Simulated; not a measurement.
At62+, configuration [Ar] 3d5.

Calculated with a radial shooting solver on a logarithmic mesh with Libxc functionals: Dirac Kohn-Sham, exchange-only PBE, spin-unpolarised, spherical densities, finite nucleus; open shells fill j = l - 1/2 first; Fermi nuclear charge, rms radius 5.5391 fm.

Energy parts (hartree):
total: -19095.2046
kinetic: 23088.8730
electron-nucleus: -44429.1147
Hartree: 2494.7871
exchange: -249.7500

Orbitals (lengths in bohr, moments of r in powers of bohr; r(90%) holds 90 % of the orbital's charge):
| orbital | occ. | eigenvalue (hartree) | <r^2> | r(90%) | small-component weight |
|---|---|---|---|---|---|
| 1s1/2 | 2 | -3677.986 | 0.0003253 | 0.0281 | 1.06e-01 |
| 2s1/2 | 2 | -794.9973 | 0.004804 | 0.0995 | 2.49e-02 |
| 2p1/2 | 2 | -772.1246 | 0.003356 | 0.0867 | 2.49e-02 |
| 2p3/2 | 4 | -675.6234 | 0.004502 | 0.0987 | 2.17e-02 |
| 3s1/2 | 2 | -298.3364 | 0.02888 | 0.233 | 9.16e-03 |
| 3p1/2 | 2 | -288.8825 | 0.02585 | 0.224 | 9.09e-03 |
| 3p3/2 | 4 | -264.8009 | 0.03096 | 0.243 | 8.24e-03 |
| 3d3/2 | 4 | -250.8371 | 0.02285 | 0.216 | 8.04e-03 |
| 3d5/2 | 1 | -245.5494 | 0.02419 | 0.221 | 7.81e-03 |
| 4s1/2 | 0 | -153.2730 | 0.1051 | 0.432 | 4.48e-03 |
| 4p1/2 | 0 | -149.1441 | 0.1012 | 0.427 | 4.42e-03 |
| 4p3/2 | 0 | -140.2005 | 0.1149 | 0.453 | 4.13e-03 |

The highest occupied level is 3d5/2 at -6681.7 eV. The electron density at the nucleus is 3.482e+06 e/bohr^3.

Run time: the run behind this took 0.07 s (wall time) on one thread (processor not recorded).
